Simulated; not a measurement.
Species: Cf IV. Configuration: [Rn] 5f9.

Calculated with a radial shooting solver on a logarithmic mesh with Libxc functionals: Dirac Kohn-Sham, SOGGA, spin-unpolarised, spherical densities, finite nucleus; open shells are shared between the two j in proportion to 2j + 1; Fermi nuclear charge, rms radius 5.84 fm (estimated from 0.836 A^(1/3) + 0.57 fm).

Energy parts (hartree):
total: -33065.3601
kinetic: 41964.0228
electron-nucleus: -86623.7800
Hartree: 12124.1009
exchange-correlation: -529.7038

Orbitals (lengths in bohr, moments of r in powers of bohr; <r^-3> diverges for s and p1/2):
1s1/2: occ. 2; eigenvalue (hartree) -4964.617; <r^4> 1.393e-07; <1/r> 137.7; <r^2> 0.0002183; small-component weight 1.48e-01
2s1/2: occ. 2; eigenvalue (hartree) -951.0929; <r^4> 0.00001826; <1/r> 35.36; <r^2> 0.003179; small-component weight 3.53e-02
2p1/2: occ. 2; eigenvalue (hartree) -920.5666; <r^4> 0.00001019; <1/r> 35.40; <r^2> 0.002153; small-component weight 3.55e-02
2p3/2: occ. 4; eigenvalue (hartree) -727.1518; <r^-3> 44560; <r^4> 0.00002158; <1/r> 24.53; <r^2> 0.003310; small-component weight 2.92e-02
3s1/2: occ. 2; eigenvalue (hartree) -245.6445; <r^4> 0.0006480; <1/r> 12.77; <r^2> 0.02062; small-component weight 1.22e-02
3p1/2: occ. 2; eigenvalue (hartree) -231.3927; <r^4> 0.0005412; <1/r> 12.69; <r^2> 0.01836; small-component weight 1.22e-02
3p3/2: occ. 4; eigenvalue (hartree) -186.0954; <r^-3> 11360; <r^4> 0.0009328; <1/r> 9.807; <r^2> 0.02441; small-component weight 1.03e-02
3d3/2: occ. 4; eigenvalue (hartree) -163.4988; <r^-3> 2036; <r^4> 0.0005803; <1/r> 9.712; <r^2> 0.01816; small-component weight 1.02e-02
3d5/2: occ. 6; eigenvalue (hartree) -154.6582; <r^-3> 1506; <r^4> 0.0006751; <1/r> 9.170; <r^2> 0.01975; small-component weight 9.79e-03
4s1/2: occ. 2; eigenvalue (hartree) -65.59295; <r^4> 0.01274; <1/r> 5.480; <r^2> 0.09434; small-component weight 4.55e-03
4p1/2: occ. 2; eigenvalue (hartree) -58.98257; <r^4> 0.01272; <1/r> 5.376; <r^2> 0.09320; small-component weight 4.45e-03
4p3/2: occ. 4; eigenvalue (hartree) -46.79695; <r^-3> 3106; <r^4> 0.02067; <1/r> 4.386; <r^2> 0.1193; small-component weight 3.73e-03
4d3/2: occ. 4; eigenvalue (hartree) -36.29545; <r^-3> 529.7; <r^4> 0.02088; <1/r> 4.213; <r^2> 0.1167; small-component weight 3.52e-03
4d5/2: occ. 6; eigenvalue (hartree) -34.10780; <r^-3> 380.3; <r^4> 0.02375; <1/r> 4.022; <r^2> 0.1247; small-component weight 3.35e-03
4f5/2: occ. 6; eigenvalue (hartree) -20.26831; <r^-3> 97.59; <r^4> 0.02275; <1/r> 3.778; <r^2> 0.1142; small-component weight 3.01e-03
4f7/2: occ. 8; eigenvalue (hartree) -19.66869; <r^-3> 90.52; <r^4> 0.02419; <1/r> 3.706; <r^2> 0.1179; small-component weight 2.94e-03
5s1/2: occ. 2; eigenvalue (hartree) -15.76585; <r^4> 0.2119; <1/r> 2.479; <r^2> 0.3894; small-component weight 1.56e-03
5p1/2: occ. 2; eigenvalue (hartree) -13.06368; <r^4> 0.2462; <1/r> 2.369; <r^2> 0.4162; small-component weight 1.46e-03
5p3/2: occ. 4; eigenvalue (hartree) -9.95848; <r^-3> 787.2; <r^4> 0.4049; <1/r> 1.992; <r^2> 0.5332; small-component weight 1.19e-03
5d3/2: occ. 4; eigenvalue (hartree) -5.98695; <r^-3> 114.4; <r^4> 0.6349; <1/r> 1.774; <r^2> 0.6503; small-component weight 9.77e-04
5d5/2: occ. 6; eigenvalue (hartree) -5.52423; <r^-3> 80.61; <r^4> 0.7348; <1/r> 1.698; <r^2> 0.6988; small-component weight 9.18e-04
5f5/2: occ. 3.85714; eigenvalue (hartree) -1.23066; <r^-3> 10.97; <r^4> 4.451; <1/r> 1.194; <r^2> 1.491; small-component weight 4.88e-04
5f7/2: occ. 5.14286; eigenvalue (hartree) -1.16669; <r^-3> 9.871; <r^4> 5.064; <1/r> 1.161; <r^2> 1.582; small-component weight 4.65e-04
6s1/2: occ. 2; eigenvalue (hartree) -3.08999; <r^4> 4.948; <1/r> 1.043; <r^2> 1.860; small-component weight 3.83e-04
6p1/2: occ. 2; eigenvalue (hartree) -2.27726; <r^4> 7.671; <1/r> 0.9310; <r^2> 2.285; small-component weight 3.11e-04
6p3/2: occ. 4; eigenvalue (hartree) -1.76656; <r^-3> 122.6; <r^4> 14.21; <1/r> 0.7746; <r^2> 3.105; small-component weight 2.28e-04

The highest occupied level is 5f7/2 at -31.747 eV. The electron density at the nucleus is 1.026e+07 e/bohr^3.

Run time: the calculation behind this took 0.17 s of wall time on one thread (processor not recorded).
